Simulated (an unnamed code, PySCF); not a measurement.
System: CH₂N (charge 0, doublet). 
Structure (B3LYP-D3(BJ)/def2-TZVP (unnamed code) minimum search):
```
C
N 1 1.2376
H 1 1.0983 2 121.58
H 1 1.0983 3 116.84 2 -180.00
```
Charge 0, spin multiplicity 2.

Wanted: vertical ionisation energy (to the singlet state of charge +1; each state is the SCF solution reached for its spin; the UHF <S^2> is 0.93 for the doublet (pure: 0.75); for the singlet the Hartree-Fock reference is unstable and T1 is 0.039), in eV. Cores are frozen in the correlated levels unless marked. UHF or UKS for open shells. No spin-orbit coupling. Non-relativistic. CBS(X,Y): correlation extrapolated as X^-3; Hartree-Fock from the larger set. The bracket is a focal-point correction in the basis named.

| level | program | vertical ionisation energy (eV) |
|---|---|---|
| HF/def2-TZVPPD | unnamed code | 10.33 |
| PBE0/def2-TZVPD | unnamed code | 10.74 |
| CAM-B3LYP/def2-TZVPD | unnamed code | 10.78 |
| wB97M-V/def2-TZVPD | unnamed code | 10.48 |
| wB97X-V/def2-TZVPD | unnamed code | 10.61 |
| B2PLYP/def2-TZVPD | unnamed code | 10.61 |
| MP2/def2-SVPD | unnamed code | 10.46 |
| MP2/CBS(def2-TZVPPD,def2-QZVPPD) | unnamed code | 10.56 |
| RI-MP2/def2-TZVPPD | unnamed code | 10.51 |
| RI-MP2/CBS(aug-cc-pVTZ,aug-cc-pVQZ) | unnamed code | 10.56 |
| CCSD/def2-QZVPPD | unnamed code | 10.58 |
| CCSD/CBS(def2-TZVPPD,def2-QZVPPD) | unnamed code | 10.61 |
| RI-MP2/CBS(aug-cc-pVTZ,aug-cc-pVQZ)+[CCSD(T)-MP2]/aug-cc-pVDZ | unnamed code | 10.54 |
| RI-MP2/CBS(def2-TZVPPD,def2-QZVPPD)+[CCSD(T)-MP2]/def2-SVPD | unnamed code | 10.54 |
| CCSD(T)/CBS(def2-TZVPPD,def2-QZVPPD) | unnamed code | 10.58 |

For comparison, minus the highest occupied orbital energy (PySCF): 6.37 eV at M06-L/def2-TZVPD, 7.50 eV at B3LYP/def2-TZVPD, 7.85 eV at PW6B95/def2-TZVPD.
